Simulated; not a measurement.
All-electron atom: Cu4+ in [Ar] 3d7 (the NIST ground configuration).

Calculated with a radial shooting solver on a logarithmic mesh with Libxc functionals: scalar-relativistic Kohn-Sham, exchange-only LDA, spin-unpolarised, spherical densities, finite nucleus; Fermi nuclear charge, rms radius 3.8823 fm.

Energy parts (hartree):
total: -1645.16682
kinetic: 1670.83817
electron-nucleus: -3904.35969
Hartree: 648.70530
exchange: -60.35060

Orbitals (lengths in bohr, moments of r in powers of bohr; r(90%) holds 90 % of the orbital's charge):
| orbital | occ. | eigenvalue (hartree) | r(90%) | <r^2> |
|---|---|---|---|---|
| 1s | 2 | -327.1254 | 0.0933 | 0.003667 |
| 2s | 2 | -41.54909 | 0.365 | 0.06554 |
| 2p | 6 | -36.25207 | 0.338 | 0.05241 |
| 3s | 2 | -6.66042 | 1.05 | 0.5659 |
| 3p | 6 | -5.09224 | 1.12 | 0.6211 |
| 3d | 7 | -2.54895 | 1.35 | 0.8147 |

The highest occupied level is 3d at -69.360 eV. The density falls to 0.001 e/bohr^3 at r = 2.44 bohr. For comparison, the ionisation energy in NIST's Atomic Spectra Database is 80 eV (semi-empirical). In exact Kohn-Sham theory the highest level is minus the ionisation energy, but local and semilocal functionals leave it too shallow, through self-interaction and a potential that decays too fast; potentials with the right tail come closer.

Beside tabulated values, note that spin-unpolarised runs miss the spin-polarisation part of the exchange energy of open shells.

Run time: the run behind this took 0.07 s on one thread (processor not recorded).
